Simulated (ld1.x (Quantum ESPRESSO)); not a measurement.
**Pseudopotential generation for radium: TM semilocal, PBE, scalar-relativistic.**

- Element: Ra
- Generator: ld1.x (Quantum ESPRESSO) 7.5
- Type: norm-conserving Troullier–Martins (semilocal form)
- Functional: PBE
- Relativity: scalar-relativistic
- Frozen core: [Rn]
- Valence charge: 2
- Reference configuration: 6d0 7s2 7p0
- Partial waves: 7p (bound, empty): rc 4.20 bohr; 6d (bound, empty): rc 3.35 bohr; 7s (bound): rc 4.20 bohr
- Local potential: the s channel
- Core correction: none

- Cutoffs needed: 6 Ry and 6 Ry (the cutoffs (Ry, on a coarse ladder) from which the occupation-weighted sum of valence levels, in a spherical-Bessel basis at the reference potential, stays within 10 and 1 mRy of its value at 400 Ry)
- Ghost test: no extra level below or beside the all-electron valence levels (p, d, s tested); the semilocal form is local in each channel, so this says nothing of the separable form that plane-wave codes build from it (spherical-Bessel basis up to 400 Ry, 20 bohr box)
- Largest excitation error: +187 meV (all-electron minus pseudo) for 6d1 7s0 7p0, out of 7 test configurations

Cost: the run behind this took 1.7 s on one thread (processor not recorded).
